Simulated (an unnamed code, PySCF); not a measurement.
C3H4F2O2, SMILES FC1(F)COCO1. Atoms are numbered in the order given.

```xyz
11

F     -1.3808     0.7290    -0.8478
C     -0.5140     0.3414     0.1015
F     -0.9941     0.8189     1.2648
C     -0.3126    -1.1762     0.1508
O      0.9136    -1.3536    -0.5015
C      1.6448    -0.2153    -0.1933
O      0.7182     0.8533    -0.1658
H     -1.1052    -1.7194    -0.3781
H     -0.2764    -1.4929     1.2103
H      2.3937    -0.0290    -0.9753
H      2.1346    -0.2977     0.7992
```
Charge 0, spin multiplicity 1.

Coordinates come from a PBE0-D3(BJ)/def2-SVP optimisation. Other conformers were not sampled.

Two levels are set side by side: PBE-D3(BJ)/def2-SVP (unnamed code) and PBE0-D3(BJ)/def2-SVP (unnamed code). Each level has its own optimised geometry; the coordinates shown are those of the second. Frequencies come from the Hessian of PySCF at each geometry. Differences are taken from unrounded values.

| quantity | PBE0-D3(BJ) |
|---|---|
| mean bond length (Å) | 1.290 |
| bond F1–C2 (Å) | 1.343 |
| bond C2–F3 (Å) | 1.346 |
| bond C2–C4 (Å) | 1.532 |
| bond C2–O7 (Å) | 1.361 |
| bond C4–O5 (Å) | 1.400 |
| bond O5–C6 (Å) | 1.387 |
| bond C6–O7 (Å) | 1.415 |
| bond C4–H8 (Å) | 1.097 |
| bond C4–H9 (Å) | 1.106 |
| bond C6–H10 (Å) | 1.099 |
| bond C6–H11 (Å) | 1.110 |
| highest harmonic wavenumber (cm⁻¹) | 3182 |
| mean harmonic wavenumber (cm⁻¹) | 1276 |
| zero-point energy (kcal/mol) | 49.24 |

What does PBE-D3(BJ) give, and how far is it from PBE0-D3(BJ)? (Estimate from the structure and the level; the computed values follow.)


```
quantity                            PBE-D3(BJ)  PBE-D3(BJ) minus PBE0-D3(BJ)
----------------------------------  ----------  ----------------------------
mean bond length (Å)                     1.304                         0.014
bond F1–C2 (Å)                           1.360                         0.018
bond C2–F3 (Å)                           1.365                         0.019
bond C2–C4 (Å)                           1.544                         0.013
bond C2–O7 (Å)                           1.376                         0.016
bond C4–O5 (Å)                           1.416                         0.016
bond O5–C6 (Å)                           1.401                         0.014
bond C6–O7 (Å)                           1.433                         0.018
bond C4–H8 (Å)                           1.105                         0.008
bond C4–H9 (Å)                           1.116                         0.010
bond C6–H10 (Å)                          1.108                         0.009
bond C6–H11 (Å)                          1.121                         0.011
highest harmonic wavenumber (cm⁻¹)        3084                           -97
mean harmonic wavenumber (cm⁻¹)           1219                           -57
zero-point energy (kcal/mol)             47.04                         -2.20
```

Exact exchange shortens and stiffens bonds; PBE has none. Differences between two approximate levels are no errors against the true value.
